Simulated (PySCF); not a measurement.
PySCF was given this input:
```python
from pyscf import gto, scf, dft

mol = gto.M(
    atom='''
C     0.12889758    1.18880650   -1.44614808
Si   -0.12128230   -0.04285618    0.07100185
C    -0.86774393   -1.71675106   -0.33427049
C     1.81789469   -0.06613829    0.44863815
O    -0.95247691    0.62466483    1.25598572
H     0.69492992    0.70480773   -2.23158844
H     0.61870642    2.10594442   -1.14008169
H    -0.88328772    1.39366557   -1.77930953
H    -0.87921819   -2.36722949    0.53889432
H    -0.32671874   -2.23448098   -1.12289636
H    -1.90354716   -1.61899548   -0.65577031
H     2.35275218   -0.51625197   -0.37736860
H     2.19222867    0.93155161    0.64477867
H     1.89521572   -0.68415158    1.33664902
H    -0.91758359    1.45230531    1.73546366
''',
    basis='3-21g',
    charge=1,
    spin=1,
    verbose=3,
)

mf = dft.UKS(mol)
mf.xc = 'mn12l'
mf.kernel()
```

Q: What HOMO energy does PySCF with MN12L/3-21G give?

A: -12.73 eV

Q: Give the Mulliken (on the basis functions themselves) charges in atom order at the level MN12L/3-21G.

A: C1 -1.15, Si2 1.80, C3 -1.28, C4 -1.14, O5 -0.73, H6 0.34, H7 0.33, H8 0.35, H9 0.33, H10 0.31, H11 0.33, H12 0.34, H13 0.33, H14 0.35, H15 0.49

Q: Give the number of basis functions at the level MN12L/3-21G.

A: 69

Q: What total energy does MN12L/3-21G give?

A: -481.8098 Eh

Q: What is the computed <S^2> (MN12L/3-21G)?

A: 0.754

Q: Give the nuclear repulsion energy at the level MN12L/3-21G.

A: 248.8793 Eh

These values belong to the state on which the SCF converged, which isn't shown to be the lowest.
